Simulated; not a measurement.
# Nudged elastic band run: C2H7B2Cl

input.yaml

```yaml
crystal:
  periodic: [false, false, false]
  atoms:
    - { symbol: B, position_ang: [-0.793768, 1.832103, 0.511863] }
    - { symbol: B, position_ang: [-0.694131, 0.23466, 0.928911] }
    - { symbol: C, position_ang: [0.081811, -0.953427, 0.243797] }
    - { symbol: C, position_ang: [0.851307, -0.635337, -1.027069] }
    - { symbol: Cl, position_ang: [1.722168, -2.084946, -1.690683] }
    - { symbol: H, position_ang: [-0.024423, 2.658697, 0.949445] }
    - { symbol: H, position_ang: [-1.676022, 2.259709, -0.199203] }
    - { symbol: H, position_ang: [-1.319669, -0.066135, 1.930494] }
    - { symbol: H, position_ang: [-0.64173, -1.772159, 0.063039] }
    - { symbol: H, position_ang: [0.763773, -1.373662, 1.010317] }
    - { symbol: H, position_ang: [0.186311, -0.285878, -1.829783] }
    - { symbol: H, position_ang: [1.621173, 0.131075, -0.857227] }
basis:
  gaussian: { orbitals: def2-SVP }
hamiltonian:
  xc: b3lyp
neb:
  order_check: false
  images: 7
  f_tol: 0.05
  max_iterations: 54
  final_atoms:
    - { symbol: B, position_ang: [-0.21706259, 1.47554947, 0.53424999] }
    - { symbol: B, position_ang: [-1.08018092, -0.89745986, 0.62124197] }
    - { symbol: C, position_ang: [0.16054338, -0.01653965, 0.2649343] }
    - { symbol: C, position_ang: [0.85789821, -0.29865544, -1.05753714] }
    - { symbol: Cl, position_ang: [1.49128871, -2.00281183, -1.13558429] }
    - { symbol: H, position_ang: [-0.02915199, 2.32574727, -0.30391077] }
    - { symbol: H, position_ang: [-0.68479899, 1.79942192, 1.59722423] }
    - { symbol: H, position_ang: [-1.69082167, -1.4726429, -0.24601539] }
    - { symbol: H, position_ang: [-1.46886128, -0.96465853, 1.7605739] }
    - { symbol: H, position_ang: [0.84774635, -0.16578091, 1.13380907] }
    - { symbol: H, position_ang: [0.16484863, -0.18978626, -1.90325802] }
    - { symbol: H, position_ang: [1.72535215, 0.35231673, -1.23182685] }
  initial_path:
    images:
      - { positions_ang: [[-0.793768, 1.832103, 0.511863], [-0.694131, 0.23466, 0.928911], [0.081811, -0.953427, 0.243797], [0.851307, -0.635337, -1.027069], [1.722168, -2.084946, -1.690683], [-0.024423, 2.658697, 0.949445], [-1.676022, 2.259709, -0.199203], [-1.319669, -0.066135, 1.930494], [-0.64173, -1.772159, 0.063039], [0.763773, -1.373662, 1.010317], [0.186311, -0.285878, -1.829783], [1.621173, 0.131075, -0.857227]] }
      - { positions_ang: [[-0.75160134, 1.79843501, 0.56413962], [-0.74262866, 0.19795348, 0.87141238], [0.1379283, -0.93861297, 0.28326175], [0.86214355, -0.66856664, -1.02964349], [1.8328971, -2.04618342, -1.60020617], [0.07672586, 2.54896014, 0.8288907], [-1.64754511, 2.30726312, 0.09131369], [-1.46542582, -0.13401457, 1.69206753], [-0.74501008, -1.61887676, 0.04172396], [0.86610614, -1.19141581, 1.04105034], [0.13646018, -0.47215344, -1.80027744], [1.51674987, 0.16191186, -0.94983188]] }
      - { positions_ang: [[-0.70943467, 1.76476702, 0.61641623], [-0.79112633, 0.16124697, 0.81391376], [0.19404561, -0.92379894, 0.3227265], [0.87298011, -0.70179629, -1.03221797], [1.94362621, -2.00742085, -1.50972934], [0.17787473, 2.43922328, 0.7083364], [-1.61906822, 2.35481724, 0.38183038], [-1.61118263, -0.20189415, 1.45364107], [-0.84829016, -1.46559452, 0.02040893], [0.96843928, -1.00916962, 1.07178368], [0.08660936, -0.65842887, -1.77077188], [1.41232673, 0.19274873, -1.04243676]] }
      - { positions_ang: [[-0.66726801, 1.73109902, 0.66869285], [-0.83962399, 0.12454045, 0.75641514], [0.25016291, -0.90898492, 0.36219125], [0.88381666, -0.73502593, -1.03479246], [2.05435531, -1.96865827, -1.4192525], [0.27902359, 2.32948643, 0.58778209], [-1.59059133, 2.40237135, 0.67234707], [-1.75693945, -0.26977372, 1.2152146], [-0.95157024, -1.31231228, -0.00090611], [1.07077242, -0.82692342, 1.10251702], [0.03675853, -0.84470431, -1.74126632], [1.3079036, 0.22358559, -1.13504165]] }
      - { positions_ang: [[-0.62510134, 1.69743103, 0.72096947], [-0.88812165, 0.08783394, 0.69891652], [0.30628022, -0.89417089, 0.40165599], [0.89465321, -0.76825557, -1.03736694], [2.16508441, -1.92989569, -1.32877567], [0.38017245, 2.21974957, 0.46722779], [-1.56211444, 2.44992547, 0.96286376], [-1.90269627, -0.3376533, 0.97678814], [-1.05485032, -1.15903003, -0.02222115], [1.17310556, -0.64467723, 1.13325037], [-0.01309229, -1.03097974, -1.71176075], [1.20348047, 0.25442245, -1.22764653]] }
      - { positions_ang: [[-0.52309165, 1.64196064, 0.6742896], [-0.93613647, -0.15848951, 0.67949788], [0.26984601, -0.67476308, 0.36747557], [0.88546446, -0.65085554, -1.04240949], [1.99663549, -1.94812473, -1.28047782], [0.27784134, 2.24624899, 0.27444315], [-1.34278558, 2.28729958, 1.12145388], [-1.84972762, -0.6214007, 0.67108726], [-1.15835306, -1.11043716, 0.42347761], [1.09176576, -0.52495315, 1.13339004], [0.03139294, -0.82068137, -1.75963507], [1.33394839, 0.27889602, -1.22869161]] }
      - { positions_ang: [[-0.42108197, 1.58649025, 0.62760973], [-0.98415128, -0.40481296, 0.66007924], [0.2334118, -0.45535527, 0.33329514], [0.87627571, -0.53345551, -1.04745204], [1.82818656, -1.96635376, -1.23217998], [0.17551023, 2.27274842, 0.08165851], [-1.12345671, 2.12467369, 1.280044], [-1.79675897, -0.9051481, 0.36538638], [-1.2618558, -1.06184428, 0.86917638], [1.01042595, -0.40522907, 1.13352972], [0.07587817, -0.610383, -1.80750939], [1.46441631, 0.30336959, -1.22973669]] }
      - { positions_ang: [[-0.31907228, 1.53101986, 0.58092986], [-1.0321661, -0.65113641, 0.64066061], [0.19697759, -0.23594746, 0.29911472], [0.86708696, -0.41605547, -1.05249459], [1.65973763, -1.9845828, -1.18388213], [0.07317912, 2.29924785, -0.11112613], [-0.90412785, 1.9620478, 1.43863411], [-1.74379032, -1.1888955, 0.05968549], [-1.36535854, -1.01325141, 1.31487514], [0.92908615, -0.28550499, 1.1336694], [0.1203634, -0.40008463, -1.85538371], [1.59488423, 0.32784316, -1.23078177]] }
      - { positions_ang: [[-0.21706259, 1.47554947, 0.53424999], [-1.08018092, -0.89745986, 0.62124197], [0.16054338, -0.01653965, 0.2649343], [0.85789821, -0.29865544, -1.05753714], [1.49128871, -2.00281183, -1.13558429], [-0.02915199, 2.32574727, -0.30391077], [-0.68479899, 1.79942192, 1.59722423], [-1.69082167, -1.4726429, -0.24601539], [-1.46886128, -0.96465853, 1.7605739], [0.84774635, -0.16578091, 1.13380907], [0.16484863, -0.18978626, -1.90325802], [1.72535215, 0.35231673, -1.23182685]] }
```

Command:

```bash
$ dft run input.yaml --threads 2 --pin off --max-ram 3072MiB --backend cpu --events-out ev --progress --plain --runs-dir out
```

Output, in part (warnings, iteration lines):

```
NEB end point (image 0): max|allowed force component| = 1.853e-2 eV/Å (the criterion of neb.relax_end_points is 1.000e-2)
NEB end point (image 8): max|allowed force component| = 1.052e-2 eV/Å (the criterion of neb.relax_end_points is 1.000e-2)
NEB iter   1: max|band force component| = 3.707e1 eV/Å  barrier→ = 14.8647 eV  barrier← = 15.0627 eV  Δτ_max = 0.2000 Å  (251 SCF iters)
NEB iter   2: max|band force component| = 6.395e0 eV/Å  barrier→ = 5.7087 eV  barrier← = 5.9067 eV  Δτ_max = 0.2000 Å  (227 SCF iters)
NEB iter   3: max|band force component| = 3.454e0 eV/Å  barrier→ = 4.3339 eV  barrier← = 4.5320 eV  Δτ_max = 0.1999 Å  (225 SCF iters)
NEB iter   4: max|band force component| = 2.597e0 eV/Å  barrier→ = 3.8193 eV  barrier← = 4.0173 eV  Δτ_max = 0.2000 Å  (216 SCF iters)
NEB iter   5: max|band force component| = 2.038e0 eV/Å  barrier→ = 3.3504 eV  barrier← = 3.5484 eV  Δτ_max = 0.2000 Å  (207 SCF iters)
NEB iter   6: max|band force component| = 1.510e0 eV/Å  barrier→ = 3.0260 eV  barrier← = 3.2240 eV  Δτ_max = 0.2000 Å  (208 SCF iters)
NEB iter   7: max|band force component| = 1.672e0 eV/Å  barrier→ = 2.6636 eV  barrier← = 2.8616 eV  Δτ_max = 0.2000 Å  (205 SCF iters)
NEB iter   8: max|band force component| = 1.723e0 eV/Å  barrier→ = 2.4086 eV  barrier← = 2.6066 eV  Δτ_max = 0.2000 Å  (206 SCF iters)
NEB iter   9: max|band force component| = 1.779e0 eV/Å  barrier→ = 2.2118 eV  barrier← = 2.4099 eV  Δτ_max = 0.2000 Å  (206 SCF iters)
NEB iter  10: max|band force component| = 4.214e0 eV/Å  barrier→ = 2.0525 eV  barrier← = 2.2505 eV  Δτ_max = 0.1005 Å  (202 SCF iters)
NEB iter  11: max|band force component| = 1.760e0 eV/Å  barrier→ = 2.0281 eV  barrier← = 2.2262 eV  Δτ_max = 0.2000 Å  (206 SCF iters)
NEB iter  12: max|band force component| = 1.696e0 eV/Å  barrier→ = 2.0666 eV  barrier← = 2.2646 eV  Δτ_max = 0.2000 Å  (204 SCF iters)
NEB iter  13: max|band force component| = 1.306e0 eV/Å  barrier→ = 2.1928 eV  barrier← = 2.3908 eV  Δτ_max = 0.2000 Å  (203 SCF iters)
NEB iter  14: max|band force component| = 1.181e0 eV/Å  barrier→ = 2.3689 eV  barrier← = 2.5670 eV  Δτ_max = 0.2000 Å  (203 SCF iters)
NEB iter  15: max|band force component| = 8.488e-1 eV/Å  barrier→ = 2.5757 eV  barrier← = 2.7737 eV  Δτ_max = 0.2000 Å  (204 SCF iters)
NEB iter  16: max|band force component| = 8.921e-1 eV/Å  barrier→ = 2.6634 eV  barrier← = 2.8614 eV  Δτ_max = 0.1007 Å  (206 SCF iters)
NEB iter  17: max|band force component| = 1.113e0 eV/Å  barrier→ = 2.6865 eV  barrier← = 2.8846 eV  Δτ_max = 0.0507 Å  (206 SCF iters)
NEB iter  18: max|band force component| = 6.464e-1 eV/Å  barrier→ = 2.6576 eV  barrier← = 2.8557 eV  Δτ_max = 0.1011 Å  (207 SCF iters)
NEB iter  19: max|band force component| = 1.054e0 eV/Å  barrier→ = 2.6384 eV  barrier← = 2.8364 eV  Δτ_max = 0.0503 Å  (204 SCF iters)
NEB iter  20: max|band force component| = 8.741e-1 eV/Å  barrier→ = 2.6227 eV  barrier← = 2.8208 eV  Δτ_max = 0.0999 Å  (210 SCF iters)
NEB iter  21: max|band force component| = 9.899e-1 eV/Å  barrier→ = 2.6281 eV  barrier← = 2.8261 eV  Δτ_max = 0.2000 Å  (206 SCF iters)
NEB iter  22: max|band force component| = 1.181e0 eV/Å  barrier→ = 2.6846 eV  barrier← = 2.8826 eV  Δτ_max = 0.2000 Å  (198 SCF iters)
NEB iter  23: max|band force component| = 8.788e-1 eV/Å  barrier→ = 2.6960 eV  barrier← = 2.8940 eV  Δτ_max = 0.2000 Å  (202 SCF iters)
NEB iter  24: max|band force component| = 1.047e0 eV/Å  barrier→ = 2.6724 eV  barrier← = 2.8705 eV  Δτ_max = 0.1017 Å  (205 SCF iters)
NEB iter  25: max|band force component| = 1.139e0 eV/Å  barrier→ = 2.5926 eV  barrier← = 2.7906 eV  Δτ_max = 0.1013 Å  (207 SCF iters)
NEB iter  26: max|band force component| = 1.101e0 eV/Å  barrier→ = 2.4938 eV  barrier← = 2.6918 eV  Δτ_max = 0.2000 Å  (205 SCF iters)
NEB iter  27: max|band force component| = 1.239e0 eV/Å  barrier→ = 2.4114 eV  barrier← = 2.6094 eV  Δτ_max = 0.1003 Å  (205 SCF iters)
NEB iter  28: max|band force component| = 1.350e0 eV/Å  barrier→ = 2.4533 eV  barrier← = 2.6513 eV  Δτ_max = 0.1004 Å  (205 SCF iters)
NEB iter  29: max|band force component| = 1.374e0 eV/Å  barrier→ = 2.4435 eV  barrier← = 2.6415 eV  Δτ_max = 0.2000 Å  (205 SCF iters)
NEB iter  30: max|band force component| = 1.017e0 eV/Å  barrier→ = 2.6303 eV  barrier← = 2.8283 eV  Δτ_max = 0.2000 Å  (204 SCF iters)
NEB iter  31: max|band force component| = 1.416e0 eV/Å  barrier→ = 2.8579 eV  barrier← = 3.0559 eV  Δτ_max = 0.2000 Å  (199 SCF iters)
NEB iter  32: max|band force component| = 1.615e0 eV/Å  barrier→ = 3.0540 eV  barrier← = 3.2520 eV  Δτ_max = 0.0996 Å  (202 SCF iters)
NEB iter  33: max|band force component| = 1.224e0 eV/Å  barrier→ = 3.0734 eV  barrier← = 3.2715 eV  Δτ_max = 0.1004 Å  (202 SCF iters)
NEB iter  34: max|band force component| = 1.325e0 eV/Å  barrier→ = 3.1111 eV  barrier← = 3.3091 eV  Δτ_max = 0.1989 Å  (206 SCF iters)
NEB iter  35: max|band force component| = 1.694e0 eV/Å  barrier→ = 3.2391 eV  barrier← = 3.4372 eV  Δτ_max = 0.2000 Å  (199 SCF iters)
NEB iter  36: max|band force component| = 1.790e0 eV/Å  barrier→ = 3.3157 eV  barrier← = 3.5137 eV  Δτ_max = 0.2000 Å  (206 SCF iters)
NEB iter  37: max|band force component| = 1.628e0 eV/Å  barrier→ = 3.2334 eV  barrier← = 3.4314 eV  Δτ_max = 0.2000 Å  (206 SCF iters)
NEB iter  38: max|band force component| = 1.824e0 eV/Å  barrier→ = 2.8537 eV  barrier← = 3.0517 eV  Δτ_max = 0.2000 Å  (204 SCF iters)
NEB iter  39: max|band force component| = 2.070e0 eV/Å  barrier→ = 2.2622 eV  barrier← = 2.4603 eV  Δτ_max = 0.1002 Å  (207 SCF iters)
NEB iter  40: max|band force component| = 2.013e0 eV/Å  barrier→ = 1.7505 eV  barrier← = 1.9485 eV  Δτ_max = 0.2000 Å  (204 SCF iters)
NEB iter  41: max|band force component| = 4.828e0 eV/Å  barrier→ = 1.1392 eV  barrier← = 1.3373 eV  Δτ_max = 0.1001 Å  (207 SCF iters)
NEB iter  42: max|band force component| = 2.196e0 eV/Å  barrier→ = 0.6291 eV  barrier← = 0.8272 eV  Δτ_max = 0.1994 Å  (203 SCF iters)
NEB iter  43: max|band force component| = 2.713e0 eV/Å  barrier→ = 0.7752 eV  barrier← = 0.9732 eV  Δτ_max = 0.2000 Å  (202 SCF iters)
NEB iter  44: max|band force component| = 3.235e0 eV/Å  barrier→ = 1.0618 eV  barrier← = 1.2598 eV  Δτ_max = 0.2000 Å  (200 SCF iters)
NEB iter  45: max|band force component| = 3.679e0 eV/Å  barrier→ = 1.4841 eV  barrier← = 1.6821 eV  Δτ_max = 0.1994 Å  (195 SCF iters)
NEB iter  46: max|band force component| = 3.791e0 eV/Å  barrier→ = 1.8067 eV  barrier← = 2.0047 eV  Δτ_max = 0.2000 Å  (202 SCF iters)
NEB iter  47: max|band force component| = 3.500e0 eV/Å  barrier→ = 2.1001 eV  barrier← = 2.2982 eV  Δτ_max = 0.1997 Å  (196 SCF iters)
NEB iter  48: max|band force component| = 2.982e0 eV/Å  barrier→ = 2.1479 eV  barrier← = 2.3459 eV  Δτ_max = 0.2000 Å  (198 SCF iters)
NEB iter  49: max|band force component| = 2.807e0 eV/Å  barrier→ = 2.1624 eV  barrier← = 2.3605 eV  Δτ_max = 0.1995 Å  (196 SCF iters)
NEB iter  50: max|band force component| = 2.241e0 eV/Å  barrier→ = 2.0151 eV  barrier← = 2.2131 eV  Δτ_max = 0.2000 Å  (202 SCF iters)
NEB iter  51: max|band force component| = 2.093e0 eV/Å  barrier→ = 1.8517 eV  barrier← = 2.0497 eV  Δτ_max = 0.2000 Å  (200 SCF iters)
NEB iter  52: max|band force component| = 2.141e0 eV/Å  barrier→ = 1.8157 eV  barrier← = 2.0137 eV  Δτ_max = 0.2000 Å  (203 SCF iters)
NEB iter  53: max|band force component| = 2.179e0 eV/Å  barrier→ = 1.9398 eV  barrier← = 2.1378 eV  Δτ_max = 0.2000 Å  (200 SCF iters)
NEB iter  54: max|band force component| = 2.038e0 eV/Å  barrier→ = 2.1350 eV  barrier← = 2.3330 eV  Δτ_max = 0.1989 Å  (204 SCF iters)
Error: NEB band did not converge after 54 iterations: max|band force component| = 2.04e0 eV/Å (threshold 5.0e-2); raise `neb.max_iterations` in a new run, which can start from the last band evaluated (`neb.initial_path`, with `crystal.atoms` and `neb.final_atoms` set to its first and last images), …
```

The run ended unconverged. The band didn't meet its force threshold, so its energies are provisional: the largest band force was still 2.04 eV/Å, and over the last iterations the top moved between 1.82 and 2.13 eV. Neighbouring images lie up to 3.3 Å apart, so the band is torn or far too coarse. The orbitals stay closed-shell, which can raise the energy where a bond breaks towards radicals; this wasn't checked here.

Final band (atoms are numbered from 1 in the order of the input):

```
image  path coordinate (Å)  energy (eV)  B1–B2 (Å)  C3–H9 (Å)  B1–C3 (Å)
    0                 0.00         0.00       1.65       1.11       2.93
    1                 2.65         0.42       1.62       1.10       3.04
    2                 5.35         2.13       1.51       1.11       2.93
    3                 8.60         0.28       1.68       1.11       2.90
    4                11.94         0.00       2.52       2.45       1.55
    5                15.29         0.37       2.71       2.51       1.58
    6                18.31         0.03       1.82       2.24       1.63
    7                21.33        -0.04       2.57       2.47       1.58
    8                24.42        -0.20       2.53       2.41       1.56
```

Run time: 15 min on 2 threads of Arm Neoverse V2 (shared host), peak memory 0.26 GiB.
